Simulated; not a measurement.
Reactions of `C#C[SiH2]S[SiH3]`.

Gas-phase electronic energies from the program, PBE0-D4/def2-TZVP geometries. CBS: MP2 limit from def2 TZ/QZ plus the TZ coupled-cluster correction, frozen cores. This one scheme is used for every species, atoms too. Functionals use def2-TZVPP. B3LYP here is the variant with VWN-RPA as its local correlation; programs differ in this. Open shells (•) are unrestricted, without spin–orbit coupling. Spin–orbit coupling would lower the free atoms: a little for C, S, Si. One conformer a species, not always the lowest.

```
                                              reaction  CCSD(T)/CBS(def2) (kcal/mol)
`C#C[SiH2]S[SiH3]` + CH₃OH → `CO[SiH2]S[SiH3]` + `C#C`                         -15.1
      `C#C[SiH2]S[SiH3]` → `[SiH3][S]`• + `C#C[SiH2]`•                          93.1
   `C#C[SiH2]S[SiH3]` + H₂S → `C#C[SiH2]S` + `[SiH3]S`                           2.8
     `C#C[SiH2]S[SiH3]` + H₂ → `C#C[SiH3]` + `[SiH3]S`                          11.5
         `C#C[SiH2]S[SiH3]` → 2 C• + 6 H• + S• + 2 Si•                         932.2
 `C#C[SiH2]S[SiH3]` + `BO` → `BO[SiH2]C#C` + `[SiH3]S`                             ?
          `C#C[SiH2]S[SiH3]` → `C#CS[SiH3]` + `[SiH2]`                          90.3
   `C#C[SiH2]S[SiH3]` + NH₃ → `N[SiH2]S[SiH3]` + `C#C`                          -3.5
 `C#C[SiH2]S[SiH3]` + `BO` → `BO[SiH2]S[SiH3]` + `C#C`                             ?
             `C#C[SiH2]S[SiH3]` → `C=C1[SiH2][SiH2]S1`                             ?
```

Question: Fill in the missing values. (An estimate is asked.)

Answer: the program gave: `C#C[SiH2]S[SiH3]` + `BO` → `BO[SiH2]C#C` + `[SiH3]S`: -4.6 kcal/mol; `C#C[SiH2]S[SiH3]` + `BO` → `BO[SiH2]S[SiH3]` + `C#C`: -12.6 kcal/mol; `C#C[SiH2]S[SiH3]` → `C=C1[SiH2][SiH2]S1`: +2.6 kcal/mol.

Largest T1 diagnostic: 0.030, for `C#C[SiH2]`•, so its coupled-cluster energy is less sure.

Wall-clock times of runs on species here (2 to 13 atoms): PBE0-D4/def2-TZVPP single point (19 runs), 0.05 to 9 s each; PBE0-D4/def2-TZVP relaxation (19 runs), 0.15 s to 1.7 min each; PBE0-D4/def2-TZVP vibrational analysis (15 runs), 0.15 s to 3.7 min each; CCSD(T)/def2-TZVPP single point (19 runs), 0.1 s to 4.9 min each. They ran on 2 to 4 threads of various AMD EPYC, Arm Neoverse and Intel Xeon processors (where recorded). Some hosts were shared, and the program was a development build.
